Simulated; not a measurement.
Consider the ligand exchange at a B–C bond: `BC=C=O` + `[OH][Al]([Cl])[Cl]` → `B[O][Al]([Cl])[Cl]` + `C=C=O`.

Program: an electronic-structure code. Geometries: PBE0-D4/def2-TZVP. ΔE: electronic, gas phase. CBS: MP2 limit from def2 TZ/QZ plus the TZ coupled-cluster correction, frozen cores. This one scheme is used for every species. DFT in def2-TZVPP. B3LYP here is the variant with VWN-RPA as its local correlation; programs differ in this. HSE06 is defined as in plane-wave codes. One conformer a species, not always the lowest.

| level | ΔE (kcal/mol) | difference from CCSD(T)/CBS |
| --- | --- | --- |
| PBE-D4 | -9.5 | 2.3 |
| HSE06-D4 | -10.6 | 1.2 |
| CAM-B3LYP-D4 | -14.0 | -2.2 |
| ωB97X-V | -12.5 | -0.7 |
| B2PLYP | -12.4 | -0.6 |
| revPBE | -9.5 | 2.3 |
| r2SCAN | -10.7 | 1.1 |
| PBE0 | -10.7 | 1.1 |
| B3LYP | -12.9 | -1.1 |
| RPA@PBE/def2-TZVPP | -12.0 | -0.2 |
| MP2/def2-SVP | -15.3 | -3.5 |
| CCSD/def2-SVP | -17.3 | -5.5 |
| MP2/def2-TZVPP | -10.9 | 0.9 |
| SCS-MP2/def2-TZVPP | -12.3 | -0.5 |
| SCS-MP2/def2-QZVPP | -12.2 | -0.4 |
| HF/CBS(def2) | -16.3 | -4.5 |
| CCSD(T)/CBS | -11.8 | 0 |

Problem. What do rigid-rotor, harmonic-oscillator terms from PBE0-D4/def2-TZVP frequencies (298.15 K, 1 bar) make of the CCSD(T)/CBS value? (Estimate.)

Solution. The calculation gave: ΔZPE = -1.0 kcal/mol, ΔH = -12.2 kcal/mol, ΔS = 4 J/(mol·K), ΔG = -12.4 kcal/mol.

Largest T1 diagnostic among the species: 0.017.

From r2SCAN to r2SCAN0 (25 % exact exchange), in def2-TZVPP and without D4, ΔE moves by −0.8 kcal/mol. In def2-TZVPP, CCSD(T) changes the Hartree–Fock value by +4.1 kcal/mol (the triples alone add +1.0 kcal/mol) and MP2 changes it by +5.3 kcal/mol.

CCSD(T)/CBS has its own doubt, a few kJ/mol and more with outer-core shells, so smaller differences from it don't rank the levels.

Wall-clock times of runs on species here (5 to 7 atoms): HSE06-D4/def2-TZVPP single point, 0.95 s on 2 threads; CAM-B3LYP-D4/def2-TZVPP single point (4 runs), 0.9 to 5 s each on 2 to 4 threads; MP2/def2-QZVPP single point (3 runs), 6 to 20 s each on 2 to 4 threads; CCSD(T)/def2-QZVPP single point, 61 s on 2 threads. They ran on Arm Neoverse V1 or Arm Neoverse V2 (where recorded). Some hosts were shared, and the program was a development build.
